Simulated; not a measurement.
Name a neutral molecule of Al, C, F, Si and H with HOMO–LUMO gap (ωB97M-V/def2-TZVPP) between 8.10 and 8.40 eV and size of the dipole moment (ωB97M-V/def2-TZVPP) between 0.85 and 1.15 D (PBE0-D4/def2-TZVP geometry).

`[F][Al]1[SiH2]C[SiH2]1` (8.10 eV, 1.09 D). Other molecules can fit too; these were computed, each in one conformer that needn't be the lowest.

Wall-clock times of runs on this molecule (11 atoms): PBE0-D4/def2-TZVPP single point, 4 s; PBE0-D4/def2-TZVP relaxation, 35 s. They ran on 4 threads of Arm Neoverse V1. The hosts were shared, and the program was a development build.
